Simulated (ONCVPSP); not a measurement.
# magnesium: excitation energies, all-electron against ONCV

* Element: magnesium (Mg)
* Generator: ONCVPSP 4.0.1
* Type: optimised norm-conserving Vanderbilt (ONCV)
* Functional: PBE
* Relativity: scalar-relativistic
* Frozen core: [Ne]
* Valence charge: 2
* Reference configuration: 3s1.5 (charge +0.5)
* Partial waves: 3s: rc 2.20 bohr, ncon 4, nbas 7, qcut 2.7 1/bohr, 3 projectors, debl 2.5 Ha; p scattering state at 0.15 Ha: rc 1.90 bohr, ncon 4, nbas 7, qcut 3.6 1/bohr, 3 projectors, debl 3.7 Ha; d scattering state at 0.02 Ha: rc 2.30 bohr, ncon 4, nbas 8, qcut 3.8 1/bohr, 2 projectors, debl 3.8 Ha
* Local potential: polynomial inside 1.85 bohr (lpopt 5, dvloc0 1 Ha)
* Core correction: Teter function, fcfact 3.75, rcfact 1.2

Energies are relative to the spin-unpolarised reference configuration 3s1.5; without spin polarisation the order of configurations can differ from experiment.

```
valence configuration  charge  ΔE all-electron (eV)  error AE − PS (meV)
                  3s2       0                -3.144                 +0.4
                  3s1      +1                 4.816                 +4.5
              3s1 3p1       0                 0.347                 +8.6
              3s0 3p1      +1                 9.183                  +68
```

Levels in the configuration 3s2:

```json
{"level": "3s", "all-electron (eV)": "-4.705", "pseudo (eV)": "-4.705"}
```

Note: ghosts flagged at negative energy: p at -1258.4 eV; GHOST(+) flagged for s at 205.1 eV. A true bound ghost makes a file unfit for plane-wave use.

Timing: the ONCVPSP run behind this took 3.5 s on one thread (processor not recorded).
